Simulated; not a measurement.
Coulomb parameter of the 5f shell of the americium ion Am2+ in the model configuration [Rn] 5f6 7s1, as a second difference U = [E(n + 0.5) + E(n - 0.5) - 2 E(n)] / (0.5)^2 with all orbitals relaxed. "Bare": the charge of the atom changes with n. "Screened": the 7s shell takes up the change at fixed total charge, which measures U(5f,5f) + U(7s,7s) - 2 U(5f,7s). All-electron calculation, Dirac Kohn-Sham, PBE, spin-unpolarised, spherical densities, finite nucleus; open shells are shared between the two j in proportion to 2j + 1; Fermi nuclear charge, rms radius 5.9048 fm. Program: a radial shooting solver on a logarithmic mesh with Libxc functionals.

start: configuration [Rn] 5f6 7s1; E - E(n) (eV) 0.000
bare +0.5: configuration [Rn] 5f6.5 7s1; E - E(n) (eV) -8.893
bare -0.5: configuration [Rn] 5f5.5 7s1; E - E(n) (eV) 12.234
screened +0.5: configuration [Rn] 5f6.5 7s0.5; E - E(n) (eV) -1.855
screened -0.5: configuration [Rn] 5f5.5 7s1.5; E - E(n) (eV) 2.812

U(bare) = 13.367 eV, U(screened by 7s) = 3.827 eV.

Time and hardware: 5 timed runs behind this needed 0.18 to 0.19 s of wall time each (median 0.19 s), on one thread (processor not recorded).
